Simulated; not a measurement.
Harmonic frequencies (cm⁻¹) at PBE0-D4/def2-TZVP from the program: 76, 82, 96, 157, 241, 269, 393, 490, 566, 590, 643, 688, 733, 759, 873, 892, 932, 939, 949, 1309, 1477, 2121, 2207, 2211, 2216, 3086, 3146.

Question: Which molecule is it?
A. `[F][Ge]1([SiH3])[BH][CH2]1`
B. `CNBS`
C. `[F][GeH]1[CH2][B]1[SiH3]`
D. `[CH3][GeH]1[SiH2][B]1F`

Answer: C.

Wall times of runs on species here: PBE0-D4/def2-TZVP vibrational analysis (4 runs), 2.2 to 3.6 min each. They ran on 2 to 4 threads of Arm Neoverse V1 or Intel Xeon Platinum 8488C. Shared hosts; development build.
